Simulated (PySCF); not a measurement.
**³³S chemical shifts**

- coordinates at the GFN2-xTB level
- shieldings: GIAO PBE0/pcSseg-1
- code: PySCF 2.14.0 with density-fitted response routines
- equivalent nuclei averaged, one conformer, gas phase, relativity neglected

Shieldings were converted by a linear fit to measured shifts: ³³S: δ = 158.28 − 0.937σ (rms 33.3 ppm, 20 shifts vs sulfate, solution or neat liquid). Occasional misses reach two or three times the rms, and more in compound classes unlike the fitted ones.

**Question.** Give the ³³S shifts of `CS[C@](C)(F)[SiH3]`, `C=C(F)CC(=C)SC`, `FCSCC[SiH3]`.

**Answer.** 
```tsv
compound	environment	δ (ppm)
CS[C@](C)(F)[SiH3]	sulfide sulfur	-272
C=C(F)CC(=C)SC	sulfide sulfur	-291
FCSCC[SiH3]	sulfide sulfur	-264
```

**Question.** Match the shifts 654, -267, -529 ppm to `CS[C@H](C)C#CCF`, `C=C[C@H](F)CC(C)=S`, `C[Si](C)(S)CF`.

**Answer.** 654: C=C[C@H](F)CC(C)=S (thione sulfur); -267: CS[C@H](C)C#CCF (sulfide sulfur); -529: C[Si](C)(S)CF (sulfur bonded to Si, H).

Run times: 6 timed runs behind this (PBE0/pcSseg-1 NMR shielding; inputs of 15 to 17 atoms) needed 25 to 52 s of wall time each (median 40 s), on one thread of various Arm Neoverse and Intel Xeon processors (where recorded). Some hosts were shared, so the times are rough.
